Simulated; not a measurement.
The numbers below are computed, except where a source is named.
Cn I, configuration [Rn] 5f14 6d10 7s2 (a chosen configuration; the ground configuration is not known).

Code: a radial shooting solver on a logarithmic mesh with Libxc functionals. Model: non-relativistic Kohn-Sham, LDA (Slater exchange, Perdew-Wang correlation), spin-polarised, spherical densities, point nucleus; relativity is left out, which matters for an element this heavy.

Energy parts (eV):
total: -1113772.88
kinetic: 1113525.15
electron-nucleus: -2640419.26
Hartree: 429117.45
exchange-correlation: -15996.22

Orbitals (lengths in bohr, moments of r in powers of bohr; <r^-3> diverges for s and p1/2; r(max) is where P^2 peaks):
| orbital | occ. | eigenvalue (eV) | <r^2> | r(max) | <r^-3> | <r> |
|---|---|---|---|---|---|---|
| 1s | 2 | -151063.8 | 0.0002429 | 0.008963 | - | 0.01349 |
| 2s | 2 | -27275.74 | 0.003676 | 0.04824 | - | 0.05605 |
| 2p | 6 | -26564.60 | 0.002685 | 0.03723 | 51950 | 0.04715 |
| 3s | 2 | -7346.619 | 0.02151 | 0.1288 | - | 0.1375 |
| 3p | 6 | -6982.080 | 0.01943 | 0.1202 | 12260 | 0.1298 |
| 3d | 10 | -6298.242 | 0.01444 | 0.09289 | 2278 | 0.1116 |
| 4s | 2 | -2068.962 | 0.09047 | 0.2741 | - | 0.2838 |
| 4p | 6 | -1888.990 | 0.08905 | 0.2694 | 3474 | 0.2806 |
| 4d | 10 | -1549.803 | 0.08443 | 0.2552 | 608.5 | 0.2716 |
| 4f | 14 | -1071.268 | 0.07172 | 0.2088 | 172.9 | 0.2499 |
| 5s | 2 | -502.5387 | 0.3427 | 0.5357 | - | 0.5542 |
| 5p | 6 | -423.6853 | 0.3601 | 0.5436 | 983.6 | 0.5670 |
| 5d | 10 | -280.0713 | 0.4038 | 0.5603 | 154.3 | 0.5977 |
| 5f | 14 | -96.0642 | 0.5351 | 0.5955 | 33.19 | 0.6800 |
| 6s | 2 | -78.8886 | 1.505 | 1.079 | - | 1.162 |
| 6p | 6 | -52.7855 | 1.786 | 1.145 | 190.9 | 1.263 |
| 6d | 10 | -12.4911 | 3.222 | 1.366 | 18.44 | 1.667 |
| 7s | 2 | -5.1345 | 12.86 | 2.785 | - | 3.358 |

The highest occupied level is 7s at -5.134 eV. Summed over all electrons, <r^2> = 88.94 bohr^2, which gives a Langevin (diamagnetic) susceptibility term of -70.4 x 10^-6 cm^3/mol. The density falls to 0.001 e/bohr^3 at r = 4.74 bohr. The electron density at the nucleus is 1.02e+06 e/bohr^3. Virial ratio -V/T = 2.00022.

Cost: the run behind this took 0.33 s of wall time on one thread (processor not recorded).
